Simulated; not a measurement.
`F/C=C(\Cl)BS`. Total charge 0; spin multiplicity 1. The structure was optimised at the PBE0-D4/def2-TZVP level. It is one conformer, not always the lowest.

```xyz
9

F    -0.597   -1.175   -2.534
C    -0.534   -0.328   -1.526
C     0.098   -0.583   -0.377
Cl    0.892   -2.100   -0.158
B     0.095    0.491    0.715
S     0.924    0.191    2.257
H    -1.047    0.608   -1.714
H    -0.469    1.523    0.513
H     0.637    1.373    2.825
```

Q: What is the dipole moment at ωB97M-V/def2-TZVPP? (Best estimate.)

A: the program gave: 2.41 D, with components (-0.92, 2.22, 0.21) D in this frame, pointing from negative to positive charge.

Q: And with PBE, r2SCAN, B3LYP? (Best estimate.)

A: Computed: PBE 2.15 D, r2SCAN 2.35 D, B3LYP 2.36 D.

Q: Give the Mulliken charges with ωB97M-V, PBE, B3LYP in def2-TZVPP. (Best estimate.)

A: Computed: 
```json
{"atom": "F1", "ωB97M-V": "-0.16", "PBE": "-0.12", "B3LYP": "-0.16"}
{"atom": "C2", "ωB97M-V": "0.13", "PBE": "0.10", "B3LYP": "0.13"}
{"atom": "C3", "ωB97M-V": "0.00", "PBE": "0.04", "B3LYP": "0.02"}
{"atom": "Cl4", "ωB97M-V": "-0.06", "PBE": "-0.09", "B3LYP": "-0.09"}
{"atom": "B5", "ωB97M-V": "-0.10", "PBE": "-0.03", "B3LYP": "-0.02"}
{"atom": "S6", "ωB97M-V": "-0.11", "PBE": "-0.13", "B3LYP": "-0.13"}
{"atom": "H7", "ωB97M-V": "0.11", "PBE": "0.10", "B3LYP": "0.12"}
{"atom": "H8", "ωB97M-V": "0.07", "PBE": "0.01", "B3LYP": "0.03"}
{"atom": "H9", "ωB97M-V": "0.11", "PBE": "0.12", "B3LYP": "0.11"}
```

B3LYP here is the variant with VWN-RPA as its local correlation; programs differ in this.

Wall-clock times of runs on this molecule (9 atoms): PBE0-D4/def2-TZVPP single point, 3.6 s; wB97M-V/def2-TZVPP single point, 13 s; PBE0-D4/def2-TZVP relaxation, 38 s. They ran on 4 threads of Arm Neoverse V1. The hosts were shared with other jobs. The program was a development build.
